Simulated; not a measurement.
Isolated molecules relaxed with PBE0-D4/def2-TZVP; ΔE leaves out vibrations. CCSD(T)/CBS adds triple-zeta CCSD(T) − MP2 to the extrapolated MP2 energy (def2 sets, frozen cores). This one scheme is used for every species. DFT in def2-TZVPP. def2 core potentials past Kr. For In outer-core shells are correlated without core-valence functions, which leaves a few kJ/mol of doubt a bond. Each species was taken in one conformer, which may not be the lowest.

`C[O][In]([SH])[O]C` + `C[O][AlH2]` → `C[O][In]([O]C)[O]C` + `[AlH2][SH]`  (redistribution)

`C[O][In]([SH])[O]C`:

```xyz
13

C     0.192   -2.456   -1.308
O    -0.975   -1.911   -0.736
In   -0.957   -0.139    0.115
S    -2.890    0.899    0.988
O     0.841    0.689    0.213
C     1.053    1.939    0.812
H     0.371   -2.064   -2.316
H     0.057   -3.540   -1.388
H     1.094   -2.272   -0.712
H    -2.189    1.972    1.395
H     2.125    2.158    0.787
H     0.738    1.970    1.865
H     0.539    2.756    0.285
```

`C[O][AlH2]`:

```xyz
8

C    -1.261   -0.044    0.016
O    -0.007   -0.139    0.626
Al    1.579    0.032    0.081
H    -1.805   -0.987    0.127
H    -1.192    0.186   -1.056
H    -1.853    0.744    0.494
H     1.827    0.377   -1.446
H     2.713   -0.170    1.159
```

`C[O][In]([O]C)[O]C`:

Cartesian coordinates in Å:
```
C 0.917 2.324 1.600
O 1.104 1.580 0.420
In 0.000 0.001 0.000
O 0.310 -1.004 -1.667
C 1.309 -0.631 -2.586
O -1.416 -0.573 1.247
C -2.226 -1.693 0.985
H 1.090 1.732 2.507
H 1.638 3.148 1.598
H -0.088 2.760 1.673
H 2.317 -0.667 -2.154
H 1.280 -1.337 -3.423
H 1.156 0.376 -2.993
H -2.811 -1.589 0.063
H -1.651 -2.625 0.912
H -2.931 -1.802 1.816
```

`[AlH2][SH]`:

Z-matrix (Å, degrees):
```
Al
S 1 2.181
H 1 1.579 2 116.5
H 1 1.581 2 118.9 3 -180.0
H 2 1.344 1 93.7 3 180.0
```

```json
{"level": "LDA (SPW92)", "ΔE (kJ/mol)": "97.3", "difference from CCSD(T)/CBS": "6.4"}
{"level": "revPBE-D4", "ΔE (kJ/mol)": "84.6", "difference from CCSD(T)/CBS": "-6.3"}
{"level": "PBE", "ΔE (kJ/mol)": "87.1", "difference from CCSD(T)/CBS": "-3.8"}
{"level": "r2SCAN", "ΔE (kJ/mol)": "93.2", "difference from CCSD(T)/CBS": "2.3"}
{"level": "BHLYP", "ΔE (kJ/mol)": "101.8", "difference from CCSD(T)/CBS": "10.9"}
{"level": "RPA@PBE/def2-TZVPP", "ΔE (kJ/mol)": "89.7", "difference from CCSD(T)/CBS": "-1.2"}
{"level": "HF/def2-SVP", "ΔE (kJ/mol)": "98.3", "difference from CCSD(T)/CBS": "7.4"}
{"level": "MP2/def2-SVP", "ΔE (kJ/mol)": "89.5", "difference from CCSD(T)/CBS": "-1.4"}
{"level": "CCSD/def2-TZVPP", "ΔE (kJ/mol)": "95.2", "difference from CCSD(T)/CBS": "4.3"}
{"level": "HF/def2-QZVPP", "ΔE (kJ/mol)": "101.6", "difference from CCSD(T)/CBS": "10.7"}
{"level": "CCSD(T)/CBS", "ΔE (kJ/mol)": "90.9", "difference from CCSD(T)/CBS": "0"}
```

Largest T1 diagnostic among the species: 0.017.

Leaving LDA and LC-ωPBE aside and taking each functional with its dispersion term where it has one, the values, not all of them listed here, spread over 18.3 kJ/mol, from revPBE-D4 to BHLYP-D4. LDA lies +10.2 kJ/mol from PBE without D4. From BLYP to BHLYP (50 % exact exchange), in def2-TZVPP and without D4, ΔE moves by +11.2 kJ/mol. In def2-TZVPP, CCSD(T) changes the Hartree–Fock value by −8.2 kJ/mol (the triples alone add −2.1 kJ/mol) and MP2 changes it by −4.6 kJ/mol.

CCSD(T)/CBS has its own doubt, a few kJ/mol and more with outer-core shells, so smaller differences from it don't rank the levels.

Wall-clock times of runs on species here (5 to 16 atoms): CCSD(T)/def2-SVP single point (4 runs), 0.5 to 2.4 s each on 2 to 4 threads, plus one NVIDIA H100 GPU for 2 of the runs; revPBE-D4/def2-TZVPP single point (4 runs), 0.65 to 2.8 s each on 2 to 4 threads, plus one NVIDIA H100 GPU for 2 of the runs; PBE-D4/def2-TZVPP single point (4 runs), 0.85 to 4.1 s each on 2 to 4 threads, plus one NVIDIA H100 GPU for 2 of the runs; MP2/def2-QZVPP single point (3 runs), 4.4 to 4.8 s each on 2 to 4 threads, plus one NVIDIA H100 GPU for 2 of the runs; PBE0-D4/def2-TZVP relaxation (4 runs), 7 to 42 s each on 2 to 4 threads, plus one NVIDIA H100 GPU for 2 of the runs; PBE0-D4/def2-TZVP vibrational analysis (4 runs), 27 s to 3.6 min each on 2 to 4 threads, plus one NVIDIA H100 GPU for 2 of the runs. They ran on AMD EPYC 7R13 or Arm Neoverse V2 (where recorded). Some hosts and some GPUs were shared, so the times are rough. The program was a development build.
